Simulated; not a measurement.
CH₂NOSb (`O=[C]1[NH][SbH]1`). The species carries charge 0 and has multiplicity 1. Sb: def2 effective core potential.

```xyz
6

O     1.639   -0.916    0.721
C     0.596   -0.401    0.495
N    -0.624   -0.594    0.097
Sb   -0.628    1.499    0.335
H    -0.984   -1.395   -0.411
H     0.001    1.808   -1.237
```

Problem. List the harmonic frequencies (cm⁻¹, unscaled) at PBE0-D4/def2-TZVP. (Estimate.)

Solution. The program gave: 198, 272, 421, 515, 597, 617, 674, 1074, 1179, 1918, 1996, 3522.

Problem. Is this a minimum?

Solution. Yes, all 12 modes are real.

Problem. Give the ideal-gas thermochemistry at 298.15 K and 1 bar (rigid rotor, harmonic oscillator; point group C1, symmetry number 1).

Solution. Zero-point energy 77.7 kJ/mol; H(298) − E = 92.8 kJ/mol; entropy 308.3 J/(mol·K), of which translation 172.6, rotation 108.2, vibration 27.5; G(298) − E = 0.9 kJ/mol.

Wall times of runs on this molecule (6 atoms): PBE0-D4/def2-TZVP relaxation, 43 s; PBE0-D4/def2-TZVP vibrational analysis, 89 s. They ran on 2 threads of Arm Neoverse V1. The hosts were shared with other jobs. The program was a development build.
